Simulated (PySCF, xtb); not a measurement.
ethylene glycol (C2H6O2), SMILES OCCO.

GFN2-xTB in xtb 6.7.1 at its own geometry gives an orbital gap of 11.90 eV and a dipole moment of 2.84 D.

Geometry: PBE0-D3(BJ)/def2-SVP. Other conformers were not sampled.

Question: What does PySCF with PBE/def2-TZVP give? (An estimate is asked for; the answer gives what the named calculation found.)

Answer: gap 5.93 eV (levels -6.03 and -0.10 eV), dipole 2.48 D.
